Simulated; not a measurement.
`[BH2][InH][F]` + `C=CSC` → `BC(=C)SC` + `[F][InH2]`  (formal exchange of groups at a B–In bond)

Program: an electronic-structure code. Geometries: PBE0-D4/def2-TZVP. ΔE: electronic, gas phase. CCSD(T)/CBS adds triple-zeta CCSD(T) − MP2 to the extrapolated MP2 energy (def2 sets, frozen cores). Functionals use def2-TZVPP. B3LYP here is the variant with VWN-RPA as its local correlation; programs differ in this. def2 core potentials past Kr. For In outer-core shells are correlated without core-valence functions, which leaves a few kJ/mol of doubt a bond. Each species was taken in one conformer, which may not be the lowest.

`[BH2][InH][F]`:

Cartesian coordinates in Å:
```
B 0.811 -0.342 -0.895
In -0.756 0.414 0.514
F -0.411 -0.377 2.290
H 0.649 -1.351 -1.512
H 1.845 0.240 -1.035
H -2.138 1.415 0.637
```

`C=CSC`:

```xyz
10

C    -1.605    1.299   -0.499
C    -0.653    0.374   -0.436
S    -0.286   -0.559    0.989
C     1.402   -1.060    0.626
H    -1.833    1.787   -1.439
H    -2.188    1.583    0.369
H    -0.075    0.111   -1.319
H     2.077   -0.203    0.610
H     1.707   -1.736    1.424
H     1.453   -1.595   -0.324
```

`BC(=C)SC`:

Cartesian coordinates in Å:
```
B 0.755 -1.196 -0.219
C -0.612 -0.499 -0.112
C -1.703 -1.273 -0.283
S -0.860 1.212 0.205
C 0.799 1.871 0.383
H 1.800 -0.631 -0.099
H 0.750 -2.372 -0.435
H -2.719 -0.888 -0.233
H -1.584 -2.331 -0.482
H 1.328 1.415 1.219
H 0.665 2.934 0.588
H 1.381 1.758 -0.531
```

`[F][InH2]`:

Z-matrix (Å, degrees):
```
In
F 1 1.961
H 1 1.702 2 110.4
H 1 1.702 2 110.4 3 180.0
```

**Question.** Is it downhill or uphill in electronic energy at CCSD(T)/CBS, and by how much? (An estimate is asked.)

**Answer.** The program gave: Downhill: ΔE = -7.5 kcal/mol.

**Question.** What do these levels give: B3LYP-D4, ωB97X-V, r2SCAN, HF/def2-TZVPP, CCSD/def2-TZVPP, CCSD(T)/def2-TZVPP? (Estimate.)

**Answer.** The program gave: B3LYP-D4 -8.5, ωB97X-V -7.8, r2SCAN -8.4, HF/def2-TZVPP -6.6, CCSD/def2-TZVPP -6.8, CCSD(T)/def2-TZVPP -7.8 kcal/mol.

Largest T1 diagnostic among the species: 0.016.

The D4 term adds −1.5 kcal/mol with B3LYP and −0.8 kcal/mol with PBE0; it sums over pairs of atoms, weighted by their polarisabilities, and B3LYP, whose exchange is more repulsive, gets the larger term. In def2-TZVPP, CCSD(T) changes the Hartree–Fock value by −1.2 kcal/mol (the triples alone add −1.0 kcal/mol) and MP2 changes it by −1.6 kcal/mol.

Wall times of runs on species here (4 to 12 atoms): PBE0-D4/def2-TZVPP single point (4 runs), 0.9 to 3.5 s each on 2 to 4 threads; B3LYP-D4/def2-TZVPP single point (4 runs), 1 to 5.5 s each on 2 to 4 threads; wB97X-V/def2-TZVPP single point (4 runs), 2 to 9 s each on 2 to 4 threads; PBE0-D4/def2-TZVP relaxation (4 runs), 6 to 62 s each on 2 to 4 threads; CCSD(T)/def2-TZVPP single point (4 runs), 5.5 s to 2.8 min each on 2 to 4 threads; PBE0-D4/def2-TZVP vibrational analysis (3 runs), 18 s to 3 min each on 2 threads. They ran on Arm Neoverse V1 or Intel Xeon Platinum 8375C (where recorded). Some hosts were shared, and the program was a development build.
